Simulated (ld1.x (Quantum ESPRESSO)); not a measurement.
## Transferability test, TM potential for zirconium

- Element: Zr
- Generator: ld1.x (Quantum ESPRESSO) 7.5
- Type: norm-conserving Troullier–Martins (Kleinman–Bylander form)
- Functional: LDA (PZ)
- Relativity: scalar-relativistic
- Frozen core: [Ar] 3d10
- Valence charge: 12
- Reference configuration: 4s2 4p6 4d2 5s1 5p0 (charge +1)
- Partial waves: 4p (bound): rc 2.10 bohr; 4d (bound): rc 2.70 bohr; 4s (bound): rc 1.55 bohr
- Local potential: the s channel
- Core correction: Bessel-smoothed model core inside 1.60 bohr

Occupied shells without a wave of their own: 5s. They enter only through the test configuration that unscreens the potential, and ld1.x also counts them in the model core charge.

Energies are relative to the spin-unpolarised reference configuration 4s2 4p6 4d2 5s1 5p0; without spin polarisation the order of configurations can differ from experiment. Spin-polarised rows fill each open shell by Hund’s rule, majority spin first.

ld1.x takes every shell without a wave as core, so the model core holds the 5s electrons as well and exchange and correlation see them twice. This cancels in the reference configuration, but the file is broken for other ones, and its errors say nothing about a proper core correction.

```json
{"valence configuration": "4s2 4p6 4d2 5s2 5p0", "charge": "0", "ΔE all-electron (eV)": "-7.352", "error AE − PS (meV)": "+135"}
{"valence configuration": "4s2 4p6 4d2 5s0 5p0", "charge": "+2", "ΔE all-electron (eV)": "13.241", "error AE − PS (meV)": "-535"}
{"valence configuration": "4s2 4p6 4d1 5s0 5p0", "charge": "+3", "ΔE all-electron (eV)": "36.062", "error AE − PS (meV)": "-888"}
{"valence configuration": "4s2 4p6 4d1 5s2 5p0", "charge": "+1", "ΔE all-electron (eV)": "0.470", "error AE − PS (meV)": "+349"}
{"valence configuration": "4s2 4p6 4d2 5s0 5p1", "charge": "+1", "ΔE all-electron (eV)": "3.812", "error AE − PS (meV)": "-133"}
{"valence configuration": "4s2 4p6 4d2.5 5s1.5 5p0", "charge": "0", "ΔE all-electron (eV)": "-6.826", "error AE − PS (meV)": "+35"}
{"valence configuration": "4s2 4p5 4d2 5s2 5p0", "charge": "+1", "ΔE all-electron (eV)": "30.712", "error AE − PS (meV)": "+381"}
{"valence configuration": "4s2 4p6 4d2 5s1 5p0 (spin-polarised)", "charge": "+1", "ΔE all-electron (eV)": "-1.081", "error AE − PS (meV)": "-98"}
{"valence configuration": "4s2 4p6 4d2 5s2 5p0 (spin-polarised)", "charge": "0", "ΔE all-electron (eV)": "-7.835", "error AE − PS (meV)": "+135"}
```

Levels in the configuration 4s2 4p6 4d2.5 5s1.5 5p0:

| level | all-electron (eV) | pseudo (eV) |
| --- | --- | --- |
| 4s | -53.410 | -53.267 |
| 4p | -31.463 | -31.318 |
| 4d | -3.055 | -2.901 |
| 5s | -4.293 | -4.319 |

The potential misses its own reference levels by up to 0.3 eV.

Timing: the run behind this took 2.6 s (wall time) on one thread (processor not recorded).
